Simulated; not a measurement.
## An elementary step

Start structure (CH$_{6}$Sn, closed shell), relaxed at PBE0-D4/def2-TZVP:

```xyz
8
angstrom
Sn -0.6952 1.8294 0.4255
H -0.2184 -0.6690 0.0535
C 0.7810 -0.7623 -0.3916
H 0.9463 -1.8305 -0.5367
H -2.0975 1.1096 -0.3873
H -1.0928 0.9558 1.9167
H 1.5470 -0.3719 0.2774
H 0.8296 -0.2610 -1.3575
```

The step: SnH₂ + CH₄ → CH₄Sn ([CH2][SnH2]) + H₂; bonds formed: Sn1–C3, H2–H4; bonds broken: H2–C3, C3–H4. Basis: def2-TZVPP and def2-QZVPP; cores frozen in the correlated methods. Filled d shells of the heavier atoms are correlated. Core potentials replace the inner electrons of the atoms past krypton. The def2 sets are not built for correlating such inner shells, so the correlated values are less sure here. Extrapolation: Hartree–Fock as exp(−7.88 √X), correlation as X^−2.97. Energies below are by CCSD(T) at an estimated basis limit (MP2 extrapolated from triple and quadruple zeta, plus CCSD(T) − MP2 in triple zeta).

Task: What are the electronic barrier and the energy of the step, from the start structure to the end structure? (An estimate is asked for; the value comes from the calculation.)

Result: Computed: Barrier 3.211 eV; step energy 1.961 eV (uphill); reverse barrier, their difference, 1.250 eV. Barrier and step energy count from the start structure, the reverse barrier from the end structure.

The saddle point: One imaginary mode of 866i cm⁻¹.
```json
{"pair": "Sn1–C3", "start (Å)": "3.09", "saddle (Å)": "2.16", "end (Å)": "1.95"}
{"pair": "H2–H4", "start (Å)": "1.75", "saddle (Å)": "0.89", "end (Å)": "0.75"}
{"pair": "H2–C3", "start (Å)": "1.10", "saddle (Å)": "1.31", "end (Å)": "2.99"}
{"pair": "C3–H4", "start (Å)": "1.09", "saddle (Å)": "1.77", "end (Å)": "3.73"}
```

Zero-point energy (harmonic, PBE0-D4): ZPE is 1.535 eV at the start and 1.376 eV at the saddle, so the barrier goes from 3.211 to 3.052 eV.

T1 diagnostic: at most 0.029. The T1 diagnostic is large here, which may signal multireference character or strong orbital relaxation, so CCSD(T) is less sure. The restricted Hartree–Fock reference is unstable towards an unrestricted one at one or more of these structures. The start structure is not quite a true minimum (one mode of 87i cm⁻¹).

Labels in which every atom is bracketed show which atoms are joined, not bond orders.

For scale, one of the runs: CCSD(T)/def2-TZVPP, 165 basis functions (an equivalent command: `dft run in.yaml --threads 2`). The run took 37 s on 2 CPU threads (shared host), with 1.5 GiB of host memory at its peak.
